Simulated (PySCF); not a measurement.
Species: C7H9Cl.
Bonds: C1–C2, C2–C3 (double), C3–C4, C4–C5, C5–C6, C6–Cl7, C6–C8 (double), C2–C8. Hydrogens: H9, H10, H11 on C1; H12 on C3; H13, H14 on C4; H15, H16 on C5; H17 on C8.

Method used: PBE0-D3(BJ)/def2-SVP geometry optimisation, gas phase in PySCF 2.14.0.

Task: Give the optimised bond lengths and angles.

Result: 
| bond | length (pm) | order |
| --- | --- | --- |
| C1–C2 | 149.7 | single |
| C2=C3 | 134.7 | double |
| C3–C4 | 150.1 | single |
| C4–C5 | 152.6 | single |
| C5–C6 | 149.9 | single |
| C6–Cl7 | 173.2 | single |
| C6=C8 | 134.2 | double |
| C2–C8 | 146.9 | single |
| C1–H9, C1–H10, C1–H11 | 110.1 | single |
| C3–H12 | 109.4 | single |
| C4–H13, C4–H14 | 110.5 | single |
| C5–H15, C5–H16 | 110.3 | single |
| C8–H17 | 109.3 | single |

Bonds in one row agree within 1 pm and their mean is given. Orders are formal, as drawn. A selection of angles:
| angle | degrees |
| --- | --- |
| C1–C2–C3 | 123.4 |
| C1–C2–C8 | 117.5 |
| C3–C2–C8 | 119.1 |
| C2–C3–C4 | 121.1 |
| C3–C4–C5 | 112.3 |
| C4–C5–C6 | 110.7 |
| C5–C6–Cl7 | 116.7 |
| C5–C6–C8 | 121.6 |
| Cl7–C6–C8 | 121.5 |
| C2–C8–C6 | 120.4 |

Dihedral angles: C1–C2–C3–C4 -177° (antiperiplanar); C2–C3–C4–C5 -31° (synclinal); C3–C4–C5–C6 43° (synclinal); C4–C5–C6–Cl7 154° (antiperiplanar); C5–C6–C8–C2 1° (synperiplanar); C1–C2–C8–C6 -166° (antiperiplanar). The mirror-image conformer, all signs reversed, is as good.

The 6-membered ring C2–C3–C4–C5–C6–C8 has internal angles of 110.7° to 121.6° (sum 705°, against 720° for a flat polygon); it is puckered, 0.16 Å rms from its mean plane, widest ring torsion 43°. Of the pairs four or more bonds apart, H11···H12 is among the closest relative to their van der Waals radii: 2.41 Å, 100 % of the sum of Bondi's values. The 7 C–C bonds span 1.342 Å (C6=C8, drawn double) to 1.526 Å (C4–C5, drawn single), a spread of 0.184 Å.

Point group: C1 (no symmetry element, even within 0.4 Å). No PBE0-D3(BJ)/def2-SVP frequencies stand behind this structure, so it isn't proved a minimum. One conformer, not necessarily the lowest.

On Arm Neoverse V2, one thread, shared host, this took 40 s of wall time and 0.71 GiB of memory at its peak. These figures are those of the optimisation.
